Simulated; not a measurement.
All-electron atom: Hs8+ in [Rn] 5f13.5 6d0.5 (fractional occupations, a model configuration). All-electron calculation, scalar-relativistic Kohn-Sham, B86b exchange with PBE correlation, spin-polarised, spherical densities, finite nucleus; open shells are filled with parallel spins first (spin-orbit coupling, left out, can overturn this in heavy ions); Fermi nuclear charge, rms radius 5.97 fm (estimated from 0.836 A^(1/3) + 0.57 fm). Program: a radial shooting solver on a logarithmic mesh with Libxc functionals.

Unscreened Slater integrals over Kohn-Sham orbitals (cm^-1). They are taken over the spin-up orbitals.

\begin{tabular}{lr}
integral & value \\ \hline
F0(6d,6d) & 127950 \\
F2(6d,6d) & 70573 \\
F4(6d,6d) & 48522 \\
F0(6d,6p) & 140900 \\
F2(6d,6p) & 73257 \\
G1(6d,6p) & 84123 \\
G3(6d,6p) & 53917 \\
F0(6d,5f) & 154860 \\
F2(6d,5f) & 52388 \\
F4(6d,5f) & 27573 \\
G1(6d,5f) & 19516 \\
G3(6d,5f) & 17739 \\
G5(6d,5f) & 14395 \\
F0(6d,6s) & 148380 \\
G2(6d,6s) & 43091 \\
F0(6p,6p) & 161580 \\
F2(6p,6p) & 89438 \\
F0(6p,5f) & 187120 \\
F2(6p,5f) & 78202 \\
G2(6p,5f) & 39588 \\
G4(6p,5f) & 31446 \\
F0(6p,6s) & 175320 \\
G1(6p,6s) & 106040 \\
F0(5f,5f) & 253110 \\
F2(5f,5f) & 129120 \\
F4(5f,5f) & 85968 \\
F6(5f,5f) & 63818 \\
F0(5f,6s) & 215580 \\
G3(5f,6s) & 58891 \\
F0(6s,6s) & 195880 \\
\end{tabular}

Derived for the open shells (J is the average intra-shell exchange parameter used in DFT+U). 5f: F4/F2 = 0.666, F6/F2 = 0.494, J = (286 F2 + 195 F4 + 250 F6)/6435 = 10820 cm^-1. 6d: Racah B = F2/49 - 5 F4/441 = 890.1 cm^-1, C = 35 F4/441 = 3851 cm^-1, C/B = 4.33, F4/F2 = 0.688, J = (F2 + F4)/14 = 8507 cm^-1.

Cost: the calculation behind this took 0.39 s of wall time on one thread (processor not recorded).
